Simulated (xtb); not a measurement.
dimethyl diselenide (C₂H₆Se₂), singlet, geometry from GFN2-xTB.

Here is a job for xtb.
```
$ xtb mol.xyz --gfn 2 --grad --json

# file mol.xyz
10

C      1.96855851    -1.17613388     0.15905438
Se     0.97949753     0.50754903     0.43355029
Se    -0.95991794     0.03942388    -0.69425543
C     -2.03741298    -0.74737573     0.75775304
H      2.96496543    -1.03041597     0.56454385
H      2.02239553    -1.38660484    -0.90507308
H      1.46684649    -1.98439873     0.68384831
H     -3.03451247    -0.91244136     0.36148533
H     -2.07384495    -0.05067966     1.59012976
H     -1.59842926    -1.69148076     1.06819576
```

Q: Give the partial charges in atom order at the level GFN2-xTB run with xtb 6.7.1.

A: C1 -0.07, Se2 -0.11, Se3 -0.11, C4 -0.07, H5 0.06, H6 0.07, H7 0.06, H8 0.06, H9 0.07, H10 0.06

Q: Predict the dipole moment from GFN2-xTB.

A: 2.73 D

Q: What total energy does GFN2-xTB give?

A: -13.7060 Eh

Q: Estimate the HOMO-LUMO gap that GFN2-xTB returns for this input.

A: 3.62 eV
